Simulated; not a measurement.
Ionisation ladder of tellurium, from Te to Te21+. Each ion is in the ground configuration listed by NIST, and IE = E(next ion) - E(this ion). Calculated with a radial shooting solver on a logarithmic mesh with Libxc functionals: non-relativistic Kohn-Sham, TPSS, spin-polarised, spherical densities, point nucleus; open shells are filled with parallel spins first (spin-orbit coupling, left out, can overturn this in heavy ions); meta-GGA in the generalised Kohn-Sham scheme; relativity is left out, which matters for an element this heavy.

| species | configuration | E (hartree) | IE, Delta-SCF (eV) | <r> HOMO (bohr) | IE, NIST (eV) | kind | error (eV) |
|---|---|---|---|---|---|---|---|
| Te | [Kr] 4d10 5s2 5p4 | -6614.00373 | 8.631 | 2.72 | 9.010 | exp. | -0.379 |
| Te+ | [Kr] 4d10 5s2 5p3 | -6613.68655 | 18.818 | 2.48 | 18.6 | exp. | +0.218 |
| Te2+ | [Kr] 4d10 5s2 5p2 | -6612.99500 | 27.460 | 2.35 | 27.84 | exp. | -0.380 |
| Te3+ | [Kr] 4d10 5s2 5p1 | -6611.98584 | 36.409 | 2.25 | 37.416 | exp. | -1.006 |
| Te4+ | [Kr] 4d10 5s2 | -6610.64783 | 56.256 | 1.93 | 59 | exp. | -3.044 |
| Te5+ | [Kr] 4d10 5s1 | -6608.58045 | 68.414 | 1.87 | 69 | theory | -0.686 |
| Te6+ | [Kr] 4d10 | -6606.06628 | 125.51 | 0.939 | 124.2 | exp. | +1.3 |
| Te7+ | [Kr] 4d9 | -6601.45376 | 147.41 | 0.918 | 143 | theory | +4.4 |
| Te8+ | [Kr] 4d8 | -6596.03649 | 170.05 | 0.898 | 167 | theory | +3.1 |
| Te9+ | [Kr] 4d7 | -6589.78725 | 193.36 | 0.880 | 191 | theory | +2.3 |
| Te10+ | [Kr] 4d6 | -6582.68151 | 217.26 | 0.863 | 215 | theory | +2.3 |
| Te11+ | [Kr] 4d5 | -6574.69753 | 249.27 | 0.842 | 245 | theory | +4.3 |
| Te12+ | [Kr] 4d4 | -6565.53720 | 275.26 | 0.827 | 272 | theory | +3.3 |
| Te13+ | [Kr] 4d3 | -6555.42161 | 301.84 | 0.812 | 299 | theory | +2.8 |
| Te14+ | [Kr] 4d2 | -6544.32918 | 328.96 | 0.799 | 328 | theory | +1.0 |
| Te15+ | [Kr] 4d1 | -6532.24011 | 356.56 | 0.786 | 354 | theory | +2.6 |
| Te16+ | [Kr] | -6519.13680 | 461.60 | 0.745 | 461 | theory | +0.6 |
| Te17+ | [Ar] 3d10 4s2 4p5 | -6502.17344 | 490.49 | 0.737 | 491 | theory | -0.5 |
| Te18+ | [Ar] 3d10 4s2 4p4 | -6484.14827 | 519.05 | 0.729 | 522 | theory | -2.9 |
| Te19+ | [Ar] 3d10 4s2 4p3 | -6465.07337 | 557.90 | 0.720 | 555 | theory | +2.9 |
| Te20+ | [Ar] 3d10 4s2 4p2 | -6444.57088 | 588.21 | 0.713 | 599 | theory | -10.8 |
| Te21+ | [Ar] 3d10 4s2 4p1 | -6422.95449 | 618.12 | 0.706 | 633 | theory | -14.9 |

Reference values: NIST Atomic Spectra Database (exp. = measured, semi-emp. = semi-empirical, theory = theoretical value adopted there). Errors are taken from the NIST values before rounding. The ionisation energy per charge of the ion left behind rises most, in proportion, at Te6+ ([Kr] 4d10), from 11.402 to 17.930 eV. Against the entries that are not theoretical the mean signed error is -1.9 % and the largest -5.1 %. Relativity is left out here, which matters for elements this heavy. Open shells are spherical and high-spin; term and fine-structure splittings are not resolved.

Run times: 23 timed runs behind this needed 0.12 to 0.23 s of wall time each (median 0.18 s), on one thread (processor not recorded).
